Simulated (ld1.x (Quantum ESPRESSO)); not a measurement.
## Scattering properties, ultrasoft potential for holmium (Ho)

Ho (Z = 67), ultrasoft, made with ld1.x (Quantum ESPRESSO) 7.5 (PBE, fully relativistic). Core [Kr], reference 4d10 4f11 5s2 5p6 5d1 6s1 6p0. Waves: 5s (bound): rcut 1.65, rcutus 1.95 bohr; 6s (bound): rcut 1.65, rcutus 1.95 bohr; 5p (bound): rcut 2.45, rcutus 2.65 bohr; 6p (bound, empty): rcut 2.45, rcutus 2.65 bohr; 4d (bound): rcut 0.80, rcutus 1.00 bohr; 5d (bound): rcut 0.80, rcutus 1.00 bohr; 4f (bound): rcut 0.90, rcutus 1.15 bohr; 4f channel at 1.65 Ry: rcut 0.90, rcutus 1.15 bohr. Local part: all-electron potential smoothed inside 2.50 bohr (lloc = -1). Core correction: Bessel-smoothed model core inside 0.90 bohr. Augmentation charge: PSQ, inside the norm-conserving radii.

Open shells are filled in proportion to 2j + 1 (rel_dist='average').

The phase is arctan(r·u′/u) with u = r·R(r), unwrapped; energies in Ry, scanned from -14 to 5 Ry. A pole is an energy at which the radial function vanishes at the test radius. The pseudo phase is shifted by a multiple of π to meet the all-electron one at the reference energy, and phase errors are pseudo minus all-electron; the curves can meet again beyond the range given. Levels narrower than the energy grid can be missing from the lists of poles.

```json
{"channel": "s", "radius (bohr)": "2.90", "reference energy (Ry)": "-0.27", "poles, all-electron": "-3.60, 2.49", "poles, pseudo": "-3.60, 2.21", "unbroken range about the reference energy with phases within 0.05 rad": "below 2.8", "phase error 1 Ry above the reference energy (rad)": "-0.011"}
{"channel": "p1/2", "radius (bohr)": "2.90", "reference energy (Ry)": "-0.10", "poles, all-electron": "-2.01, 3.58", "poles, pseudo": "-2.01, 2.12", "unbroken range about the reference energy with phases within 0.05 rad": "below 0.5", "phase error 1 Ry above the reference energy (rad)": "-0.216"}
{"channel": "p3/2", "radius (bohr)": "2.90", "reference energy (Ry)": "-0.08", "poles, all-electron": "-1.59, 4.01", "poles, pseudo": "-1.59, 1.95", "unbroken range about the reference energy with phases within 0.05 rad": "below 0.6", "phase error 1 Ry above the reference energy (rad)": "-0.291"}
{"channel": "d3/2", "radius (bohr)": "2.90", "reference energy (Ry)": "-0.07", "poles, all-electron": "0.77", "poles, pseudo": "0.78", "unbroken range about the reference energy with phases within 0.05 rad": "below 2.4", "phase error 1 Ry above the reference energy (rad)": "+0.003"}
{"channel": "d5/2", "radius (bohr)": "2.90", "reference energy (Ry)": "-0.06", "poles, all-electron": "0.83", "poles, pseudo": "0.84", "unbroken range about the reference energy with phases within 0.05 rad": "below 2.5", "phase error 1 Ry above the reference energy (rad)": "+0.003"}
{"channel": "f5/2", "radius (bohr)": "2.90", "reference energy (Ry)": "-0.23", "poles, all-electron": "-0.20, 3.68", "poles, pseudo": "-0.20, 3.70", "unbroken range about the reference energy with phases within 0.05 rad": "the whole range", "phase error 1 Ry above the reference energy (rad)": "+0.000"}
{"channel": "f7/2", "radius (bohr)": "2.90", "reference energy (Ry)": "-0.16", "poles, all-electron": "-0.12, 3.70", "poles, pseudo": "-0.12, 3.72", "unbroken range about the reference energy with phases within 0.05 rad": "the whole range", "phase error 1 Ry above the reference energy (rad)": "+0.000"}
```

A Bessel basis up to 400 Ry misses an occupied level by 0.09 Ry, so cutoffs and ghosts were not judged. Its overlap operator is not positive definite in a basis up to 400 Ry (lowest eigenvalue s -0.18), so the file is unfit for use: the generalised eigenproblem breaks down once the basis is large enough, and its test numbers describe a broken file.

Phases in the p1/2 channel:

```csv
E (Ry),all-electron,pseudo
-14.00,1.476,1.476
-13.04,1.473,1.472
-12.08,1.469,1.468
-11.12,1.464,1.463
-10.16,1.459,1.458
-9.20,1.453,1.452
-8.24,1.446,1.444
-7.28,1.437,1.435
-6.32,1.425,1.423
-5.36,1.411,1.408
-4.40,1.389,1.386
-3.44,1.352,1.348
-2.48,1.191,1.184
-1.52,-1.767,-1.770
-0.56,-1.921,-1.922
0.40,-2.378,-2.395
1.36,-4.137,-4.346
2.32,-4.563,-4.771
3.28,-4.687,-5.185
4.24,-4.761,-7.088
```

Cost: the run behind this needed 6 s on one thread (processor not recorded).
